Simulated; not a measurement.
Question: Ionisation ladder of neptunium, from Np22+ to Np43+. Each ion is in the ground configuration listed by NIST, and IE = E(next ion) - E(this ion). Calculated with a radial shooting solver on a logarithmic mesh with Libxc functionals: Dirac Kohn-Sham, BLYP, spin-unpolarised, spherical densities, finite nucleus; open shells fill j = l - 1/2 first; Fermi nuclear charge, rms radius 5.7436 fm.

species           configuration  IE, Delta-SCF (eV)  -e(HOMO) (eV)   HOMO
Np22+             [Xe] 4f14 5d3              566.34         551.22  5d3/2
Np23+             [Xe] 4f14 5d2              596.83         581.52  5d3/2
Np24+             [Xe] 4f14 5d1              627.69         612.20  5d3/2
Np25+                 [Xe] 4f14              763.81         747.37  5p3/2
Np26+    [Kr] 4d10 4f14 5s2 5p5              796.87         780.30  5p3/2
Np27+    [Kr] 4d10 4f14 5s2 5p4                   ?         813.48  5p3/2
Np28+    [Kr] 4d10 4f14 5s2 5p3              863.73         846.92  5p3/2
Np29+    [Kr] 4d10 4f14 5s2 5p2              975.90         957.51  5p1/2
Np30+    [Kr] 4d10 4f14 5s2 5p1              1012.8         994.32  5p1/2
Np31+        [Kr] 4d10 4f14 5s2                   ?         1100.2  5s1/2
Np32+        [Kr] 4d10 4f14 5s1              1157.3         1138.2  5s1/2
Np33+            [Kr] 4d10 4f14              1360.9         1328.7  4f7/2
Np34+            [Kr] 4d10 4f13                   ?         1393.2  4f7/2
Np35+            [Kr] 4d10 4f12              1492.0         1458.8  4f7/2
Np36+            [Kr] 4d10 4f11                   ?         1525.4  4f7/2
Np37+            [Kr] 4d10 4f10              1627.4         1593.1  4f7/2
Np38+             [Kr] 4d10 4f9              1696.8         1661.9  4f7/2
Np39+             [Kr] 4d10 4f8              1767.1         1731.8  4f7/2
Np40+             [Kr] 4d10 4f7              1838.6         1802.7  4f7/2
Np41+             [Kr] 4d10 4f6              1927.0         1890.2  4f5/2
Np42+             [Kr] 4d10 4f5              2001.2         1963.9  4f5/2
Np43+             [Kr] 4d10 4f4              2076.5         2038.7  4f5/2

Estimate the withheld Delta-SCF values.

Answer: Np27+: 830.18 eV (NIST 850); Np31+: 1119.2 eV (NIST 1130); Np34+: 1425.9 eV (NIST 1360); Np36+: 1559.2 eV (NIST 1510).

Beside tabulated values, note that spin-unpolarised runs miss the spin-polarisation part of the exchange energy of open shells.

Time and hardware: 23 timed runs behind this needed 0.12 to 0.17 s of wall time each (median 0.14 s), on one thread (processor not recorded).
